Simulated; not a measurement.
C3H8Ge can be A, `C1[CH2][GeH2][CH2]1`, or B, `[CH3][GeH]1[CH2][CH2]1`.

Program: an electronic-structure code. Geometries: PBE0-D4/def2-TZVP. ΔE: electronic, gas phase. CCSD(T)/CBS adds triple-zeta CCSD(T) − MP2 to the extrapolated MP2 energy (def2 sets, frozen cores). Functionals use def2-TZVPP. B3LYP here is the variant with VWN-RPA as its local correlation; programs differ in this. For Ge outer-core shells are correlated without core-valence functions, which leaves a few kJ/mol of doubt a bond. Scalar relativity is left out up to krypton.

A:

Z-matrix (Å, degrees):
```
C
Ge 1 2.464
C 1 1.547 2 53.3
C 1 1.547 2 53.3 3 152.5
H 1 1.094 2 104.2 3 -103.7
H 1 1.094 2 148.9 3 76.3
H 2 1.542 1 139.9 3 -76.3
H 2 1.541 1 110.8 3 103.8
H 3 1.092 1 111.9 2 110.7
H 3 1.089 1 116.3 2 -123.5
H 4 1.092 1 111.9 2 -110.7
H 4 1.089 1 116.3 2 123.5
```

B:

Z-matrix (Å, degrees):
```
C
Ge 1 1.943
H 1 1.090 2 110.8
H 1 1.090 2 110.7 3 120.9
H 1 1.091 2 108.8 3 -119.5
C 2 1.941 1 119.2 3 146.3
C 2 1.941 1 119.2 3 92.5
H 2 1.528 1 117.8 3 -60.6
H 6 1.085 2 118.6 1 147.2
H 6 1.085 2 118.0 1 5.0
H 7 1.085 2 118.6 1 -147.2
H 7 1.085 2 118.0 1 -5.0
```

(1) Which isomer does CCSD(T)/CBS put lower? Give the gap. (Estimate.)

(2) Give E(B) − E(A) in kcal/mol with B3LYP, PBE0-D4, B3LYP-D4, CCSD/def2-TZVPP, r2SCAN-D4, ωB97M-V, B2PLYP. (An estimate is asked.)

Largest T1 diagnostic: 0.010.

Results:

(1) The calculation gave: A, by 6.7 kcal/mol.

(2) The calculation gave: B3LYP 6.2, PBE0-D4 7.6, B3LYP-D4 7.0, CCSD/def2-TZVPP 7.7, r2SCAN-D4 6.0, ωB97M-V 7.6, B2PLYP 6.4. None reverses the order clearly.

In def2-TZVPP, CCSD(T) changes the Hartree–Fock value by −2.4 kcal/mol (the triples alone add −0.5 kcal/mol) and MP2 changes it by −3.2 kcal/mol. From PBE to PBE0 (25 % exact exchange), in def2-TZVPP and without D4, E(B) − E(A) moves by +1.2 kcal/mol.

Wall times of runs on species here (12 atoms): PBE0-D4/def2-TZVPP single point (2 runs), 2.5 to 3.6 s each; B3LYP-D4/def2-TZVPP single point (2 runs), 3.7 to 6 s each; r2SCAN-D4/def2-TZVPP single point (2 runs), 4 to 6.5 s each; wB97M-V/def2-TZVPP single point (2 runs), 9.5 to 13 s each; PBE0-D4/def2-TZVP relaxation (2 runs), 17 to 29 s each; CCSD(T)/def2-TZVPP single point (2 runs), 2.3 to 3.6 min each. They ran on 4 threads of Arm Neoverse V1 or Arm Neoverse V2. The hosts were shared, and the program was a development build.
